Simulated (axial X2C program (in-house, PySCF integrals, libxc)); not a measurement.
How long does MgRa take?

A bond scan computed with an in-house relativistic program for diatomic molecules. Basis: Ra dyall-cv3z [15s17p11d7f1g], Mg dyall-cv3z [9s8p6d3f] (cores contracted in-house).

The run was started with this input:
```json
{"zs": [88, 12], "q": 0, "bas": ["dyall-cv3z", "dyall-cv3z"], "levels": ["PBE0", "HF", "BP86"], "cc": true, "r0": 3.4, "thr": -2.0, "nmax": 90, "npts": 10, "nst": 2, "ntry": 6}
```
```bash
python so2c.py task.json out
```

Keys: zs atomic numbers; q charge; bas basis sets; levels methods; cc coupled cluster on or off; r0 starting distance in Å; thr threshold in hartree for freezing inner shells (an s shell follows its p shell); nmax most natural virtual spinors; npts points on the curve; nst determinants followed; ntry starts of the search. HF also brings MP2.

Hardware: 1 thread of Arm Neoverse V1 (shared host).

Wall time of one point of each curve, integrals apart:

| Hamiltonian | level | points | seconds a point |
| --- | --- | --- | --- |
| spin-free | PBE0 | 10 | 0.56 |
| spin-free | HF | 10 | 0.41 |
| spin-free | CCSD(T) (12 electrons, 88 virtuals) | 7 | 4.5 |
| spin-free | BP86 | 10 | 0.35 |
| 2c | PBE0 | 10 | 0.86 |
| 2c | HF | 10 | 0.8 |
| 2c | CCSD(T) (12 electrons, 90 virtuals) | 7 | 5.4 |
| 2c | BP86 | 10 | 0.4 |

The rest:

Search with its distance optimisation 78 s, atoms 12 s, whole task 220 s. Coupled cluster runs on the points near the minimum only. The program drops outer points, and coupled cluster, when its time limit (not in the input) nears; MP2, further determinants and curves that did not converge are not in the table.
